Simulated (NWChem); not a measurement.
```
               SMILES   formula  geometry optimised at
-  ------------------  --------  ---------------------
A    [B](Cl)(C)[GeH3]  CH6BClGe          PBE0/def2-SVP
B  [NH2][Hf]([F])=[S]   HfNH2SF          PBE0/def2-SVP
C            COB(O)Cl  CH4BClO2          PBE0/def2-SVP
D   [F][Bi]([Br])[Br]    BiBr2F    PBE-D3(BJ)/def2-SVP
```

Question: Rank by dipole moment, lowest first, as NWChem gives it at r2SCAN0/def2-SVP; def2 core potentials past Kr. Flexible species stand in one conformer each, which need not be the lowest.

Answer: A (1.40 D), C (2.08 D), D (4.29 D), B (6.06 D)
